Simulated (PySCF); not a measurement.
# How methods differ on the ionisation energy of Th⁵¹⁺

Th⁵¹⁺ [Kr] 4d3 (4F) → Th⁵²⁺ [Kr] 4d2 (3F), as a difference of total energies. Calculation: PySCF 2.14, in an uncontracted even-tempered set (18 s from 6.6 bohr⁻², ratio 2.5; 14 p from 8.6 bohr⁻², ratio 2.5; 8 d from 8.6 bohr⁻², ratio 2.5; 4 f from 37 bohr⁻², ratio 2.7; 3 g from 55 bohr⁻², ratio 2.7); the spin-free X2C one-electron Hamiltonian (Gaussian nucleus). The calculations carry no spin-orbit coupling.

| method | ionisation energy (eV) |
| --- | --- |
| UHF | 2911.3 |
| M06-2X | 2913.6 |
| B97-3 | 2913.1 |

Spin-orbit coupling is strong in these open shells (close to jj coupling). The scalar numbers leave it out and a first-order estimate fails, so it can dominate the gap to the real levels.

Breit and QED terms and the two-electron picture change are absent.

For comparison: 2935 ± 4 eV (theoretical estimate listed by NIST; NIST Atomic Spectra Database, ionization energies).
